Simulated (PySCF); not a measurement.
NO, charge -1, singlet, geometry from GFN2-xTB (a state made from the parent by changing its charge). Base run: HF/aug-cc-pVDZ (PySCF).

Here is a job for PySCF.
```python
from pyscf import gto, scf

mol = gto.Mole()
mol.atom = '''
    N    -0.00000000   -0.00000000   -0.69049269
    O     0.00000000    0.00000000    0.60418110
'''
mol.basis = 'aug-cc-pvdz'
mol.charge = -1
mol.verbose = 4
mol.build()

mf = scf.RHF(mol)
mf.kernel()
```

Variants of this job, named by their change:

```tsv
change	E (Eh)	HOMO (eV)	HOMO-LUMO gap (eV)	outcome
base	-129.18073	-0.88	8.53	converged
functional = pbe; dispersion = d4	-	-	-	not converged
functional = b3lyp	-129.87885	2.90	1.59	converged
functional = revpbe	-	-	-	not converged
functional = pw6b95	-130.01891	2.66	2.34	converged
functional = hse06	-129.74151	3.20	1.27	converged
functional = pbe	-	-	-	not converged
functional = wb97x	-129.83971	0.34	6.82	converged
functional = m06l	-	-	-	not converged
functional = tpssh	-129.87522	3.54	0.70	converged
functional = blyp; dispersion = d3bj	-	-	-	not converged
functional = m062x	-129.82258	1.44	4.66	converged
functional = pbe; dispersion = d3bjm	-	-	-	not converged
```

Totals shift with the method and basis; they matter in differences.
